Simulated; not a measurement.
Species: Sn27+. Configuration: [Ar] 3d5. Method: scalar-relativistic Kohn-Sham, LDA (Slater exchange, Perdew-Wang correlation), spin-unpolarised, spherical densities, finite nucleus; Fermi nuclear charge, rms radius 4.6519 fm; computed with a radial shooting solver on a logarithmic mesh with Libxc functionals.

Normalised radial functions P(r) = r R(r), r in bohr:

```
   r/bohr * 2p, o 4s (the largest magnitude, 2.94, reaches the edge; | marks zero, & curves that meet)
 0.002081                             *o
 0.002982                             * o
 0.004274                             |*o
 0.006176                             |* o
 0.008852                             | *o
  0.01269                             |   &
  0.01833                             |  o   *
  0.02628                             | o        *
  0.03766                             o                *
  0.05441                         o   |                      *
  0.07799                       o     |                          *
   0.1118                         o   |                        *
   0.1615                             |  o             *
   0.2315                             |      * o
   0.3318                             | * o
   0.4794                    o        *
   0.6872               o             *
    0.985                       o     *
    1.423                            o*
     2.04                             &
```

2p: eigenvalue -5044.6 eV, 0 radial nodes, <r> = 0.109 bohr, 90 % of the charge inside 0.177 bohr. 4s (empty): eigenvalue -876.92 eV, 3 radial nodes at r = 0.0362, 0.142, 0.373 bohr, <r> = 0.639 bohr, 90 % of the charge inside 0.902 bohr.

Cost: the calculation behind this needed 0.11 s of wall time on one thread (processor not recorded).
